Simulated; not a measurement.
A geometry optimisation was started from the structure below. InH3, start shape: pyramidal, angles summing to 284°.

```xyz
4

In     0.0000     0.0000     0.6706
H      1.4310     0.0000    -0.2235
H     -0.7155     1.2393    -0.2235
H     -0.7155    -1.2393    -0.2235
```
Charge 0, spin multiplicity 1.

Level of theory: Hartree-Fock/def2-TZVP with def2 ECPs, restricted.

After 6 energy evaluations the energy has fallen by 2.26 eV and the intended bonds are there, in a shape that is trigonal planar. The end point (D3h): minimum.

Final geometry:
```xyz
4

In     0.0000     0.0000     0.0000
H      1.7349     0.0000     0.0000
H     -0.8674     1.5024     0.0000
H     -0.8674    -1.5024     0.0000
```

Bonds are judged by distance (1.2 times the sum of covalent radii, 1.32 for bridging hydrogen, 1.5 where pieces are held stiffly; atoms across a flat four-ring of two O, N, S or halogen bridges, and doubly bridged s-block atoms, are not joined).
